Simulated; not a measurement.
A set of 12 reactions (group exchange), with CCSD(T)/CBS values in kJ/mol:

| reaction | ΔE |
| --- | --- |
| `F[C]1=[CH][GeH]1[SiH3]` + `[F][SnH]([F])[F]` → `[F][Sn]([F])([F])[SiH3]` + `F[C]1=[CH][GeH2]1` | -25.0 |
| `B[SiH](C)C#C` + `BN=C` → `C#CBN=C` + `B[SiH2]C` | -1.2 |
| `CC(C)CC(C)(C)C` + `CC(=O)CC=O` → `CC(=O)CC(=O)CC(C)C` + `CC(C)C` | -39.9 |
| `[F][GaH][O][SiH3]` + `CCO` → `[F][GaH2]` + `CC(O)O[SiH3]` | 124.7 |
| `[NH2][SnH]([OH])[SiH2]F` + `CC(C)F` → `CC(F)[SiH2]F` + `[CH3][SnH]([NH2])[OH]` | 17.1 |
| `CN[CH2][SnH3]` + `C#CC(O)Cl` → `C#C[CH](Cl)[SnH3]` + `CNCO` | -22.6 |
| `CB[SiH](O)[SiH3]` + `[SiH3][SiH3]` → `[SiH3][SiH2][SiH3]` + `CB[SiH2]O` | -6.4 |
| `O=[CH][GeH2][Cl]` + `BCO` → `B[CH2][GeH2][Cl]` + `O=CO` | -171.1 |
| `[CH3][GeH2][CH]=O` + `CCCBr` → `C[CH2][GeH2][CH3]` + `O=CCBr` | -19.4 |
| `OCSC[SiH3]` + `[NH2][AlH2]` → `[NH2][AlH][CH2][SiH3]` + `OCS` | -48.0 |
| `CC(=N)BO` + `[CH3][AlH][O][SiH3]` → `C[CH2][AlH][O][SiH3]` + `N=CBO` | 26.9 |
| `[NH2][GeH2][NH2]` + `[NH2][GeH2][S]CF` → `[NH2][GeH2][S][GeH2][NH2]` + `NCF` | -67.8 |

Isolated molecules relaxed with PBE0-D4/def2-TZVP; ΔE leaves out vibrations. CCSD(T)/CBS is the MP2 limit (def2-TZVPP, def2-QZVPP) plus CCSD(T) − MP2 in def2-TZVPP, frozen cores. This one scheme is used for every species. DFT in def2-TZVPP. B3LYP here is the variant with VWN-RPA as its local correlation; programs differ in this. Elements past krypton have def2 core potentials. For Br, Ga, Ge, Sn outer-core shells are correlated without core-valence functions, which leaves a few kJ/mol of doubt a bond. Scalar relativity is left out up to krypton. One conformer a species, not always the lowest. Close contacts that the SMILES don't draw, and that count in the energies: O···B 1.68 Å in `BCO`.

Give the mean, mean absolute and largest difference (level minus CCSD(T)/CBS, kJ/mol) for: PBE-D4, r2SCAN-D4, PBE0-D4, B3LYP-D4, B2PLYP, PBE, r2SCAN, PBE0, B3LYP, MP2/def2-TZVPP, CCSD/def2-TZVPP, MP2/def2-QZVPP, SCS-MP2/def2-QZVPP, MP2/CBS(def2). (An estimate is asked.)

The program gave:
```json
{"level": "PBE-D4", "mean": "0.6", "mean absolute": "6.1", "largest": "-15.1"}
{"level": "r2SCAN-D4", "mean": "-0.3", "mean absolute": "3.8", "largest": "-8.3"}
{"level": "PBE0-D4", "mean": "-1.2", "mean absolute": "4.1", "largest": "-11.9"}
{"level": "B3LYP-D4", "mean": "-0.4", "mean absolute": "3.6", "largest": "-7.6"}
{"level": "B2PLYP", "mean": "-0.1", "mean absolute": "1.9", "largest": "-7.4"}
{"level": "PBE", "mean": "0.7", "mean absolute": "6.3", "largest": "-12.6"}
{"level": "r2SCAN", "mean": "-0.3", "mean absolute": "3.8", "largest": "-9.5"}
{"level": "PBE0", "mean": "-1.1", "mean absolute": "4.1", "largest": "10.9"}
{"level": "B3LYP", "mean": "-0.3", "mean absolute": "4.3", "largest": "-13.2"}
{"level": "MP2/def2-TZVPP", "mean": "-0.4", "mean absolute": "2.8", "largest": "6.9"}
{"level": "CCSD/def2-TZVPP", "mean": "-0.2", "mean absolute": "1.1", "largest": "-3.4"}
{"level": "MP2/def2-QZVPP", "mean": "-0.5", "mean absolute": "2.6", "largest": "-7.4"}
{"level": "SCS-MP2/def2-QZVPP", "mean": "0.3", "mean absolute": "1.8", "largest": "7.3"}
{"level": "MP2/CBS(def2)", "mean": "-0.8", "mean absolute": "2.8", "largest": "-8.3"}
```

The largest T1 diagnostic in the set is 0.016, for `BN=C` (customary mark 0.02).

CCSD(T)/CBS is a level of theory with its own doubt, and the functionals carry their triple-zeta basis error, so these figures describe this set and don't rank the functionals.

Wall-clock times of runs on species here (4 to 26 atoms): PBE-D4/def2-TZVPP single point (48 runs), 1.1 to 8 s each on 2 to 6 threads, plus one NVIDIA H100 GPU for 3 of the runs; B3LYP-D4/def2-TZVPP single point (48 runs), 1.4 to 13 s each on 2 to 6 threads, plus one NVIDIA H100 GPU for 3 of the runs; r2SCAN-D4/def2-TZVPP single point (48 runs), 1.7 to 14 s each on 2 to 6 threads, plus one NVIDIA H100 GPU for 3 of the runs; PBE0-D4/def2-TZVP relaxation (48 runs), 6 s to 1.9 min each on 2 to 6 threads, plus one NVIDIA H100 GPU for 6 of the runs; CCSD(T)/def2-TZVPP single point (48 runs), 3.3 s to 13 min each on 2 to 6 threads, plus one NVIDIA H100 GPU for 6 of the runs; PBE0-D4/def2-TZVP vibrational analysis (32 runs), 20 s to 11 min each on 2 to 4 threads, plus one NVIDIA H100 GPU for one of the runs. They ran on various AMD EPYC, Arm Neoverse and Intel Xeon processors (where recorded). Some hosts and some GPUs were shared with other jobs. The program was a development build.
